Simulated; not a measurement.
Coulomb parameter of the 5f shell of the curium ion Cm+ in the model configuration [Rn] 5f6 6d1 7s2, as a second difference U = [E(n + 1) + E(n - 1) - 2 E(n)] / (1)^2 with all orbitals relaxed. "Bare": the charge of the atom changes with n. "Screened": the 6d shell takes up the change at fixed total charge, which measures U(5f,5f) + U(6d,6d) - 2 U(5f,6d). All-electron calculation, scalar-relativistic Kohn-Sham, LDA (Slater exchange, Perdew-Wang correlation), spin-unpolarised, spherical densities, finite nucleus; Fermi nuclear charge, rms radius 5.8153 fm. Program: a radial shooting solver on a logarithmic mesh with Libxc functionals. Estimate both.

Answer. U(bare) = 13.017 eV, U(screened by 6d) = 2.977 eV, against the Slater integral F0(5f,5f) = 21.161 eV with frozen orbitals.

Time and hardware: 5 timed runs behind this took 0.24 to 0.25 s of wall time each (median 0.24 s), on one thread (processor not recorded).
